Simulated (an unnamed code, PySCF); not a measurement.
B(Cl)(Br)(Et) (C2H5BBrCl), SMILES CCB(Cl)Br. Atoms are numbered in the order given.

```xyz
10

B      0.0422    -0.1566    -0.2972
Cl     0.4974     0.9830    -1.5564
Br    -0.2398     0.5285     1.4853
C     -0.1370    -1.6859    -0.5730
C      0.0882    -2.1805    -2.0040
H     -1.1505    -1.9535    -0.2165
H      0.5310    -2.2117     0.1367
H      1.1097    -1.9577    -2.3491
H     -0.6034    -1.6944    -2.7096
H     -0.0631    -3.2683    -2.0801
```
Charge 0, spin multiplicity 1.

The structure is a stationary point at B3LYP-D3(BJ)/def2-SVP. Other conformers were not sampled.

Two levels are set side by side: PBE-D3(BJ)/def2-SVP (unnamed code) and B3LYP-D3(BJ)/def2-SVP (unnamed code). Each level has its own optimised geometry; the coordinates shown are those of the second. Frequencies come from the Hessian of PySCF at each geometry. Differences are taken from unrounded values.

```tsv
quantity	B3LYP-D3(BJ)	PBE-D3(BJ)	PBE-D3(BJ) minus B3LYP-D3(BJ)
mean bond length (Å)	1.367	1.372	0.005
bond B1–Cl2 (Å)	1.758	1.762	0.003
bond B1–Br3 (Å)	1.930	1.930	0.000
bond B1–C4 (Å)	1.564	1.568	0.004
bond C4–C5 (Å)	1.531	1.531	0.001
bond C4–H6 (Å)	1.107	1.115	0.008
bond C4–H7 (Å)	1.107	1.115	0.008
bond C5–H8 (Å)	1.101	1.109	0.007
bond C5–H9 (Å)	1.101	1.109	0.007
bond C5–H10 (Å)	1.101	1.108	0.007
highest harmonic wavenumber (cm⁻¹)	3119	3066	-52
mean harmonic wavenumber (cm⁻¹)	1297	1265	-33
zero-point energy (kcal/mol)	44.50	43.39	-1.12
```

Exact exchange shortens and stiffens bonds; PBE has none. Differences between two approximate levels are no errors against the true value.
